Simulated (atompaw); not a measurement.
## What one change does to a pseudopotential (uranium, PAW (atompaw))

```
Element                 : uranium (U)
Generator               : atompaw 4.2.0.5
Type                    : PAW
Functional              : PBE
Relativity              : scalar-relativistic
Frozen core             : [Xe] 4f14
Valence charge          : 24
Reference configuration : 5d10 5f3 6s2 6p6 6d0 7s0 7p0 (charge +3)
Partial waves           : 6s (bound): rc 2.15 bohr; 7s (bound, empty): rc 2.50 bohr; 6p (bound): rc 2.55 bohr; 7p (bound, empty): rc 2.55 bohr; 5d (bound): rc 1.30 bohr; 6d (bound, empty): rc 1.65 bohr; 5f (bound): rc 1.70 bohr; 5f channel at -1.45 Ry: rc 1.70 bohr
Local potential         : troulliermartins scheme with l = 4 at -0.5 Ry, radius 2.10 bohr
Core correction         : smooth core density matched at 2.05 bohr
Augmentation charge     : gaussian compensation charge, radius 2.50 bohr; PAW radius 2.55 bohr; waves and projectors: modrrkj vanderbiltortho
```

All-electron outer shells of the reference configuration (PBE, scalar-relativistic, ld1.x):

| shell | level (eV) | outermost node (bohr) | outermost maximum (bohr) |
| --- | --- | --- | --- |
| 5s | -332.91 | 0.37 | 0.63 |
| 5p | -229.84 | 0.41 | 0.71 |
| 5d | -121.62 | 0.43 | 0.80 |
| 6s | -70.48 | 0.78 | 1.35 |
| 6p | -45.51 | 0.89 | 1.61 |
| 5f | -25.72 | 0.44 | 1.05 |
| 6d | -22.26 | 1.07 | 2.21 |
| 7s | -21.84 | 1.72 | 3.05 |
| 7p | -15.94 | 2.10 | 3.77 |

Change: all radii scaled by about 1.30 (s 2.80, p 3.32, d 1.68, f 2.20 bohr); local potential troulliermartins scheme with l = 4 at -0.5 Ry, radius 2.72 bohr; augmentation gaussian compensation charge, radius 3.24 bohr; PAW radius 3.32 bohr; waves and projectors: modrrkj vanderbiltortho; core correction smooth core density matched at 2.66 bohr.

Cutoffs: the cutoffs (Ry, on a coarse ladder) from which the occupation-weighted sum of valence levels, in a spherical-Bessel basis at the reference potential, stays within 10 and 1 mRy of its value at 400 Ry; they do not see the model core or the augmentation charge, which bear on the density cutoff.

Question: What does the change do?

Answer: The potential gets softer (90 Ry and 160 Ry → 55 Ry and 90 Ry); the bound ghosts move from p to p, s. A larger radius leaves more room for a smooth pseudo-wave, so fewer plane waves are needed.

| quantity | base | changed |
| --- | --- | --- |
| cutoff, loose | 90 Ry | 55 Ry |
| cutoff, tight | 160 Ry | 90 Ry |
| loose cutoff by channel (10 mRy a level) | s 8 Ry, p 8 Ry, d 55 Ry, f 35 Ry | s 6 Ry, p 6 Ry, d 35 Ry, f 21 Ry |
| bound ghosts | p | p, s |
| lowest overlap eigenvalue by channel | s 0.19, p 0.46, d 0.79, f 0.01 | s 0.61, p 0.97, d 1.00, f 0.06 |

 A true bound ghost makes a file unfit for plane-wave use even where its test errors are small: the radial tests pick states by their node count and pass the ghost by. The cutoffs see the waves, projectors and local potential, not the compensation charge or the core.

Timing: two timed runs behind this took 11 s of wall time each, on one thread (processor not recorded).
